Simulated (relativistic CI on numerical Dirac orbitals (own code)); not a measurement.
## Forbidden lines of Fl LXXIX

Calculated at this level of theory: Dirac-Coulomb-Breit CI, separate exchange-only KLI orbitals for each configuration, model QED, unscaled Slater integrals (own radial code, finite nucleus).

CI space (outside the closed core [Ar] 3d10): 4s2 4p6, 4s2 4p5 4d, 4s2 4p5 4f, 4s 4p6 4d, 4s 4p6 4f, 4s2 4p5 5s, 4p6 4d2, 4p5 4d3, 4p5 4d2 4f, 4p5 4d2 5s, 4p6 4f2, 4p5 4d 4f2, 4p5 4f3, 4p5 4f2 5s. Double excitations out of closed p, d and f shells are left out; levels of such configurations are missing from the list, as are those of other unlisted configurations, and high levels can miss mixing partners.

```tsv
λ vac (Å)	Lower	Upper	Type	A (s⁻¹)	E lower (Ry)	E upper (Ry)
6.9086	4s 4p6 4d 3D_1 [22]	4p6 4d2 3P_1 [43]	E2	3.37e+10	117.212	249.116
6.9210	4s 4p6 4d 3D_1 [22]	4p6 4d2 3P_2 [41]	E2	2.49e+10	117.212	248.879
6.9369	4s 4p6 4d 3D_2 [23]	4p6 4d2 1G_4 [42]	E2	3.31e+10	117.733	249.098
6.9505	4s 4p6 4d 3D_1 [22]	4p6 4d2 3F_3 [40]	E2	1.45e+10	117.212	248.321
6.9782	4s 4p6 4d 3D_2 [23]	4p6 4d2 3F_3 [40]	E2	2.32e+10	117.733	248.321
7.2859	4s2 4p5 4d 3P°_0 [2]	4s2 4p5 5s 3P°_2 [30]	E2	4.00e+09	22.028	147.100
7.3368	4s2 4p5 4d 3P°_1 [3]	4s2 4p5 5s 3P°_2 [30]	E2	1.11e+10	22.895	147.100
7.3450	4s2 4p5 4d 3F°_3 [4]	4s2 4p5 5s 3P°_2 [30]	E2	1.11e+10	23.033	147.100
7.3578	4s2 4p5 4d 3D°_2 [5]	4s2 4p5 5s 3P°_2 [30]	E2	1.37e+10	23.250	147.100
7.6696	4s 4p6 4d 3D_3 [24]	4p6 4d2 3P_1 [43]	E2	1.97e+10	130.301	249.116
7.6708	4s 4p6 4d 3D_3 [24]	4p6 4d2 1G_4 [42]	E2	7.96e+09	130.301	249.098
7.6849	4s 4p6 4d 3D_3 [24]	4p6 4d2 3P_2 [41]	E2	1.65e+10	130.301	248.879
7.7204	4s 4p6 4d 3D_1 [22]	4p6 4d2 3F_2 [38]	E2	1.30e+10	117.212	235.245
7.7213	4s 4p6 4d 3D_3 [24]	4p6 4d2 3F_3 [40]	E2	1.22e+10	130.301	248.321
7.7431	4s 4p6 4d 1D_2 [25]	4p6 4d2 1G_4 [42]	E2	1.44e+10	131.411	249.098
7.7547	4s 4p6 4d 3D_2 [23]	4p6 4d2 3F_2 [38]	E2	2.79e+10	117.733	235.245
8.1867	4s2 4p5 4d 3F°_4 [6]	4s2 4p5 5s 3P°_2 [30]	E2	2.60e+10	35.789	147.100
8.2650	4s2 4p5 4d 3D°_3 [8]	4s2 4p5 5s 3P°_2 [30]	E2	1.14e+10	36.844	147.100
11.862	4s2 4p5 4d 3F°_4 [6]	4s2 4p5 4d 3F°_3 [21]	M1	5.47e+09	35.789	112.611
12.012	4s2 4p5 4d 3F°_3 [4]	4s2 4p5 4d 3F°_2 [18]	M1	5.85e+09	23.033	98.893
```

Terms are leading LS components. Brackets give the number of a level in order of energy, since labels repeat. The list gives strong lines, with weight on those to low levels, among the lowest 200 of 1737 levels, so that lines to higher ones, which can be the strongest, are missing. Levels whose partners in the same complex of configurations lie outside the list can be far off, and so can their lines. Rates are taken at the computed energies, electric ones in the length gauge.

At this charge energies of transitions that change n are usually good to better than 1 %, and those within a shell (Δn = 0) to a few per cent.

LS names give the leading component of a level, which can be under half, so a name can repeat, a term be missing and a line seem to break the LS rules.

Time and hardware: the calculation behind this took 1.6 s of wall time on one thread of Intel Xeon Platinum 8488C (Sapphire Rapids). The host was shared with other jobs.
